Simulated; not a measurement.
Values are calculated unless marked as measured or tabulated.
Species: the radium ion Ra11+. Configuration: [Xe] 4f14 5d9. Level of theory: Dirac Kohn-Sham, BLYP, spin-unpolarised, spherical densities, finite nucleus; open shells are shared between the two j in proportion to 2j + 1; Fermi nuclear charge, rms radius 5.7211 fm (a radial shooting solver on a logarithmic mesh with Libxc functionals).

X-ray form factor f0, the Fourier transform of the density (f0(0) = 77):

sin(theta)/lambda (1/angstrom)  f0 (electrons)
0.05                                    76.623
0.1                                     75.517
0.15                                    73.752
0.2                                     71.436
0.25                                    68.702
0.3                                     65.688
0.4                                     59.350
0.5                                     53.271
0.6                                     47.909
0.8                                     39.554
1                                       33.412
1.25                                    27.348
1.5                                     22.572
2                                       16.626

Timing: the run behind this took 0.21 s (wall time) on one thread (processor not recorded).
